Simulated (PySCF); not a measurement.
Work out the structure from these simulated measurements.

Elements present: Al, C, H and O. Monoisotopic mass: 178.0574 u.

| Property | Result |
| --- | --- |
| Triplet | lowest triplet excitation (Tamm–Dancoff): 2.49 eV [TDA CAM-B3LYP/def2-SVPD] |
| UV, first state | lowest singlet excitation: 3.72 eV (333 nm, f = 0.071) [TDDFT CAM-B3LYP/def2-SVPD] |
| 13C NMR | chemical shifts (computed TMS as zero) by class: 183.4 (2 C), 146.7 (2 C), 132.6 (1 C), 130.9 (2 C), -13.2 (2 C) ppm [GIAO B3LYP/pcSseg-1 (pcSseg-2 on Al)] |
| Dipole | 5.66 D [CAM-B3LYP/def2-SVPD] |
| Rotational structure | rotational constants A, B, C: 1.781, 0.503, 0.463 GHz [PBE0-D3(BJ)/def2-SVP] |
| Polarisability | 145.8 au [CAM-B3LYP/def2-SVPD] |

The electronic properties come from PySCF, for the isolated species, density fitting. Levels stand in brackets. The structure is a single PBE0-D3(BJ)/def2-SVP conformer in the gas phase; no vibrational or solvent corrections. Each NMR value is the plain mean over a class of atoms that symmetry, rotation or inversion makes alike.

Problem. Which formula fits the mass and the elements?

Solution. C9H11AlO2 (calculated 178.0574). No other formula that holds each of these elements comes within 0.0003 u with a fitting electron parity and a possible valence count.

Problem. Give a SMILES that accounts for the data.

Solution. 9 carbons fall into 5 classes; from least to most shielded: carbon bonded to 2 C and O (183.4 ppm, 2 C), carbon bonded to 2 C and H (146.7 ppm, 2 C), carbon bonded to 2 C and H (132.6 ppm), carbon bonded to 2 C and H (130.9 ppm, 2 C), carbon bonded to Al and 3 H (-13.2 ppm, 2 C). By its constants the optimised geometry is an asymmetric top. Structure: `[CH3][Al]1([CH3])[O]c2cccccc2=[O]->1` (AlMe2(trop)). The assignments are read from this structure; whether some other isomer fits the data as well wasn't checked.

Wall time of the runs with 23 atoms in the input: B3LYP/pcSseg-1 Al:pcSseg-2 NMR shielding, 49 s; TDDFT CAM-B3LYP/def2-SVPD, 2.1 min; PBE0-D3(BJ)/def2-SVP geometry optimisation, 3.4 min. They ran on 2 threads of Intel Xeon Platinum 8488C. The times give a sense of scale, and aren't a controlled comparison. The hosts were shared, so the times are rough.
